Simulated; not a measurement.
Species: Fr11+. Configuration: [Xe] 4f14 5d8 (the NIST ground configuration). Calculated with a radial shooting solver on a logarithmic mesh with Libxc functionals: scalar-relativistic Kohn-Sham, LB94 model potential, spin-polarised, spherical densities, finite nucleus; open shells are filled with parallel spins first (spin-orbit coupling, left out, can overturn this in heavy ions); Fermi nuclear charge, rms radius 5.6951 fm.

Normalised radial functions P(r) = r R(r), r in bohr:

r	5p down	6s down
0.001802	0.0107	0.0936
0.002753	0.0212	0.1167
0.004207	0.0412	0.1360
0.006479	0.0791	0.1406
0.009901	0.1432	0.1119
0.01513	0.2386	0.0311
0.02312	0.3426	-0.0989
0.03561	0.3672	-0.2091
0.05441	0.1588	-0.1442
0.08315	-0.2952	0.1448
0.1271	-0.5102	0.2925
0.1957	0.1371	-0.1394
0.2991	0.7598	-0.3962
0.457	-0.1262	0.3215
0.6983	-1.2707	0.4862
1.076	-0.9166	-0.6719
1.644	-0.1972	-0.9396
2.511	-0.0092	-0.2415
3.838	0.0000	-0.0098

5p down: eigenvalue -317.62 eV, 3 radial nodes at r = 0.0641, 0.184, 0.440 bohr, <r> = 0.827 bohr, 90 % of the charge inside 1.18 bohr. 6s down (empty): eigenvalue -178.85 eV, 5 radial nodes at r = 0.0169, 0.0688, 0.177, 0.392, 0.855 bohr, <r> = 1.45 bohr, 90 % of the charge inside 2.01 bohr.

Time and hardware: the calculation behind this took 0.39 s of wall time on one thread (processor not recorded).
